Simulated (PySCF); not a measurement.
From one molecule to another.

First species: C8H13FO.
Numbering: `[CH3:1]/[CH:2]=[C:3](/[C:4](=[O:5])[F:6])[C:7]([CH3:8])([CH3:9])[CH3:10]` (hydrogens: H11, H12, H13 on C1; H14 on C2; H15, H16, H17 on C8; H18, H19, H20 on C9; H21, H22, H23 on C10)

Second species: C7H11N2P.
Bonds: C1–C2, C2–C3 (aromatic), C3–P4 (aromatic), P4–C5 (aromatic), C5–N6, N6–C7, N6–C8, C5–C9 (aromatic), C9–N10 (aromatic), C2–N10 (aromatic). Hydrogens: H11, H12, H13 on C1; H14 on C3; H15, H16, H17 on C7; H18, H19, H20 on C8; H21 on C9.

Levels: PBE0/pcSseg-1 for dipole moment, HOMO energy, LUMO energy and HOMO–LUMO gap; GFN2-xTB for rotational constant A and rotational constant C. Geometries: GFN2-xTB. Each structure is a single optimised conformer of the isolated species, non-relativistic unless stated. Electronic properties by PySCF.

The conformers computed, where there is a choice (atom-mapped SMILES and torsion angles):
- `[CH3:1]/[CH:2]=[C:3](/[C:4](=[O:5])[F:6])[C:7]([CH3:8])([CH3:9])[CH3:10]`: C2–C3–C4–O5 156°, C2–C3–C7–C8 -104°
- `[CH3:1][c:2]1[cH:3][p:4][c:5]([N:6]([CH3:7])[CH3:8])[cH:9][n:10]1`: P4–C5–N6–C7 180°

Values for the first species:

| Item | Value |
| --- | --- |
| Dipole moment | 3.93 D |
| HOMO energy | -7.85 eV |
| LUMO energy | -1.52 eV |
| HOMO–LUMO gap | 6.33 eV |
| Rotational constant A | 1.516 GHz |
| Rotational constant C | 0.819 GHz |

(1) Estimate the same properties for the second species, and the change in each.

## Answers

(1) 
```csv
property,first,second,second less first
dipole moment,3.93 D,2.79 D,-1.14 D
HOMO energy,-7.85 eV,-5.78 eV,+2.07 eV
LUMO energy,-1.52 eV,-1.45 eV,+0.07 eV
HOMO–LUMO gap,6.33 eV,4.33 eV,-2.00 eV
rotational constant A,1.516 GHz,2.511 GHz,+0.995 GHz
rotational constant C,0.819 GHz,0.602 GHz,-0.217 GHz
```

On the first: A dipole of 3.93 D is allowed in C1, and pure rotational transitions are dipole-allowed. The dipole equals about 13.1 × 10⁻³⁰ C·m (1 D = 3.33564 × 10⁻³⁰ C·m).

On the second: The dipole matches unit charges of opposite sign 0.58 Å apart (1 e·Å = 4.8032 D). A dipole of 2.79 D is allowed in Cs, and pure rotational transitions are dipole-allowed. GFN2-xTB frequencies show an imaginary mode (43i cm⁻¹), so this geometry is no minimum at that level.

Run times: of two timed runs behind this (PBE0/pcSseg-1 NMR shielding; inputs of 21 to 23 atoms), the shorter took 90 s of wall time and the longer 2.3 min, on one thread (processor not recorded).
